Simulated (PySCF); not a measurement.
Spinor energies of Ra⁸⁰⁺ (radium, charge +80)

Start: [He] 2s2 2p4; 2p1/2 filled at m_j = -1/2, +1/2; 2p3/2 filled at m_j = +1/2, +3/2. Calculated with PySCF 2.14 in an even-tempered Gaussian basis (16 s from 74 bohr⁻², ratio 2.4; 13 p from 97 bohr⁻², ratio 2.4; 5 d from 320 bohr⁻², ratio 2.6; 4 f from 480 bohr⁻², ratio 2.6): generalised Hartree-Fock with the X2C-1e Hamiltonian and a Gaussian nucleus; one run each with spin-orbit coupling (SO) switched off, then screened by Boettger's factors.

```
spinor shell  electrons  ε, spin-free (eV)  ε, screened SO (eV)  weight of nominal j (screened SO)  rms radius, screened SO (bohr)
       1s1/2          2          -113605.3            -113509.4                              1.000                          0.0163
       2s1/2          2           -27525.2             -27496.8                              1.000                          0.0645
       2p1/2          2           -24659.0             -26991.8                              1.000                          0.0540
       2p3/2          2           -24659.0             -23777.7                              1.000                          0.0624
```

```tsv
quantity	spin-free	screened SO
E (hartree)	-14561.31370	-14671.85242
M_J	2	2
⟨J²⟩	6.000	6.000
⟨L²⟩	2.000	3.344
⟨S²⟩	2.000	1.385
```

Each row is a mean over spinors that exchange with the open shell spreads, by up to 109.73 eV (2s1/2).

Breit and QED terms are absent; they matter most for the inner s and p1/2 levels.

Densities and radii are taken from the X2C orbitals without a picture-change correction, which distorts them close to the nucleus.

Without spin-orbit coupling the j labels of p, d and f shells carry no meaning; the spin-free column gives the mean over the occupied spinors of each nl shell.

Of two timed runs behind this, the shorter took 3.5 s of wall time and the longer 6.5 s, on one thread of AMD EPYC 7R13. The hosts were shared with other jobs. Work shared with other runs, such as the integrals, isn't counted.
